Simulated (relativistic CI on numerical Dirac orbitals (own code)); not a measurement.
Calculated at this level of theory: Dirac-Coulomb-Breit CI, separate exchange-only KLI orbitals for each configuration, model QED, unscaled Slater integrals (own radial code, finite nucleus).

Configuration list (outside the closed core [Ne]): 3s2 3p2, 3s2 3p 3d, 3s 3p3, 3s2 3d2, 3p4, 3s 3p2 3d, 3p2 3d2, 3s 3p 3d2, 3p3 3d, 3s2 3d 4s, 3s2 3p 4s, 3s2 3d 4p, 3s2 3p 4p, 3s 3p 3d 4s, 3p3 4s, 3s2 3p 4d, 3s 3p 3d 4p, 3s2 3p 4f, 3s 3p2 4s, 3p3 4p, 3p2 3d 4s, 3s 3p2 4p, 3p2 3d 4p, 3s2 4s2, 3s 3p2 4d, 3s2 3p 5s, 3s 3p2 4f, 3s2 4s 4p, 3s2 3p 5p, 3s2 3p 5d, 3s2 4p2, 3s2 3p 5f, 3s2 3p 5g, 3s 3p 4s2, 3s 3p 4s 4p, 3s2 3p 6s. Levels of other configurations are missing.

At this charge energies of transitions that change n are usually good to better than 1 %, and those within a shell (Δn = 0) to a few per cent.

Outline of the computed level scheme of Mt XCVI. Lowest level of each configuration: 3s2 3p2 3P_0 at 0.00 eV; 3s 3p3 3P°_2 at 2877.96 eV; 3s2 3p 3d 3F°_2 at 2913.42 eV; 3s 3p2 3d 3D_1 at 3245.50 eV; 3p4 3P_2 at 5808.49 eV; 3s2 3d2 3F_2 at 5898.51 eV.

Some strong electric-dipole decays among the lowest 45 levels: 3s 3p2 3d 3P_0 → 3s2 3p 3d 3D°_1 (4.1e+14 s⁻¹); 3s2 3d2 3F_2 → 3s2 3p 3d 3D°_1 (2.8e+14 s⁻¹); 3s2 3p 3d 3D°_1 → 3s2 3p2 3P_0 (2.4e+14 s⁻¹); 3s 3p2 3d 3D_1 → 3s 3p3 1P°_1 (2.4e+14 s⁻¹); 3s2 3p 3d 3P°_1 → 3s2 3p2 3P_1 (2.1e+14 s⁻¹); 3s 3p3 1D°_2 → 3s2 3p2 1D_2 (2.1e+14 s⁻¹); 3s2 3p 3d 3P°_0 → 3s2 3p2 3P_1 (1.7e+14 s⁻¹); 3p4 1S_0 → 3s 3p3 1P°_1 (1.7e+14 s⁻¹).

LS names give the leading component of a level, which can be under half, so a name can repeat, a term be missing and a line seem to break the LS rules.

Run time: the calculation behind this took 2.8 s of wall time on one thread (processor not recorded).
